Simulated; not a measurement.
Computed with an electronic-structure code on PBE0-D4/def2-TZVP structures; ΔE is electronic, products minus reactants. CCSD(T)/CBS is the MP2 limit (def2-TZVPP, def2-QZVPP) plus CCSD(T) − MP2 in def2-TZVPP, frozen cores. This one scheme is used for every species. For Li outer-core shells are correlated without core-valence functions, which leaves a few kJ/mol of doubt a bond. Each species was taken in one conformer, which may not be the lowest.

Consider the ligand exchange at a Li–O bond: `[Li-]1[O]C=CC=[O+]1` + CH₃OH → `[Li][O]C` + `O=C/C=C\O`.

```tsv
species	CCSD(T)/CBS(def2) energy (Eh)
`[Li-]1[O]C=CC=[O+]1`	-273.87736
CH₃OH	-115.61712
`[Li][O]C`	-122.55324
`O=C/C=C\O`	-266.88308
```

(1) Work out ΔE.

(2) What do rigid-rotor, harmonic-oscillator terms from PBE0-D4/def2-TZVP frequencies (298.15 K, 1 bar) make of the CCSD(T)/CBS value? (Best estimate.)

Largest T1 diagnostic among the species: 0.018.

## Answers

(1) ΔE = (-122.55324) + (-266.88308) − (-273.87736) − (-115.61712) = 0.05816 Eh = +1.58 eV.

(2) Computed: ΔZPE = -0.02 eV, ΔH = +1.56 eV, ΔS = 2 J/(mol·K), ΔG = +1.55 eV.

From PBE to PBE0 (25 % exact exchange), in def2-TZVPP and without D4, ΔE moves by +0.12 eV. In def2-TZVPP, CCSD(T) changes the Hartree–Fock value by −0.31 eV (the triples alone add −0.05 eV) and MP2 changes it by −0.35 eV.

Wall-clock times of runs on species here (6 to 9 atoms): PBE0-D4/def2-TZVPP single point (4 runs), 1 to 3.7 s each on 2 threads; CCSD(T)/def2-QZVPP single point (3 runs), 19 to 87 s each on 2 threads, plus one NVIDIA H100 GPU for one of the runs. The processor wasn't recorded. Some GPUs were shared, and the program was a development build.
